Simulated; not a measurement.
The gradient vanishes at this geometry of C2H7AlO, reached from a start meant as Al(Me)2(OH).

```xyz
11

Al    -1.1106    -1.2742     0.2073
C      0.3407     0.2168     0.0929
H     -1.0248    -2.1515    -1.1273
H     -2.4971    -0.5873     0.6118
H     -0.2237    -1.8613     1.4858
C      0.5836     1.3908    -0.7574
H      1.4857     1.9468    -0.4976
H     -0.2997     2.0362    -0.7019
H      0.6224     1.0521    -1.7983
O      1.2209     0.0316     1.0025
H      0.9027    -0.8002     1.4823
```
Charge 0, spin multiplicity 1.

Problem. A frequency calculation with PBE0/def2-TZVP, restricted follows. What does it show?

Solution. Minimum. Modes (cm⁻¹): 106, 168, 227, 252, 348, 496, 524, 602, 736, 738, 864, 938, 966, 1124, 1160, 1358, 1418, 1438, 1479, 1512, 1628, 1864, 1871, 3009, 3041, 3106, 3150. Another start of this set ends 90.6 kcal/mol lower at this level (the intended structure, SMILES [CH3][Al]([CH3])[OH]; C1).
